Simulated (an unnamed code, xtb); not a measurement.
Pulling on the Ge1–H3 bond in GeH3I (SMILES [GeH3][I]) (multiplicity 1 held, fragments rigid). Energies count from the point at 1.533 Å.
Geometry at that point (charge 0, multiplicity 1):
```xyz
5

Ge    -1.51348    -0.02836    -0.00005
I      1.02558     0.01922     0.00003
H     -1.95179    -1.26717    -0.78974
H     -1.97362    -0.10568     1.46032
H     -1.99918     1.26185    -0.67076
```

```
level                                   energy at R = 4.906 Å (kcal/mol)  cost
--------------------------------------  --------------------------------  ----
GFN2-xTB                                                           92.23     -
R-HF/def2-SVP                                                     168.43     -
U-HF/def2-SVP                                                      67.83     -
U-MP2/def2-SVP                                                     80.81     -
R-SCS-MP2/def2-SVP                                                100.12     -
R-CCSD/def2-SVP                                                    93.56     -
U-CCSD/def2-SVP                                                    83.17     -
R-CCSD(T)/def2-SVP                                                 75.40     -
U-CCSD(T)/def2-SVP                                                 83.16     -
R-CCSDT/def2-SVP                                                   83.86     -
CASSCF(2,2)/def2-SVP                                               77.76     -
SC-NEVPT2 on CASSCF(2,2)/def2-SVP                                  80.70    ×1
FIC-NEVPT4(SD) on CASSCF(2,2)/def2-SVP                             83.08    ×1
FIC-MRCISD+Q on CASSCF(2,2)/def2-SVP                               83.49    ×1
```

The rows run from 67.83 (U-HF/def2-SVP) to 168.43 kcal/mol (R-HF/def2-SVP). In def2-SVP the value moves R-HF 168.43, R-CCSD 93.56, R-CCSD(T) 75.40, a shift of -93.03 from R-HF to R-CCSD(T). At this length the closed-shell reference breaks down: R-CCSD ends too high and R-CCSD(T) too low (U-CCSD(T) gives 83.16, FIC-MRCISD+Q 83.49), which is a failure of these methods and not the bond's true energy.

Restricted levels (R-, RO-) in cc, def2 and unpolarised 6-31G sets keep to the state of the molecule at rest. U- levels take the lowest unrestricted solution at each point, which mixes spins at long bonds. Active spaces are followed from a long bond inwards. Curves can end on different states.

Frozen-core correlation. Filled d and f shells under p-block atoms count as core.

Doubts at one or more of the structures used: a restricted determinant that unrestricted orbitals would lower (R-HF/def2-SVP, R-SCS-MP2/def2-SVP, R-CCSD/def2-SVP, R-CCSD(T)/def2-SVP, R-CCSDT/def2-SVP); a spin-contaminated determinant (U-HF/def2-SVP, U-MP2/def2-SVP, U-CCSD/def2-SVP, U-CCSD(T)/def2-SVP); other coupled-cluster roots lie near (R-CCSD/def2-SVP, R-CCSD(T)/def2-SVP, R-CCSDT/def2-SVP); T1 above 0.05 (R-CCSD/def2-SVP, R-CCSD(T)/def2-SVP, R-CCSDT/def2-SVP).

The values were computed with the unnamed code (Gaussian orbitals); xtb for the GFN methods. Each number belongs to the level named beside it. In def2 rows elements past Kr take small-core potentials, without spin–orbit coupling. The GFN methods have no spin term and hold the electronic entropy of 300 K.

Costs are rough ratios of core time to SC-NEVPT2 on CASSCF(2,2)/def2-SVP (about 5 s over the structures, on one shared machine); a dash marks a level with no comparable run of its own.

The unnamed code is an electronic-structure program.
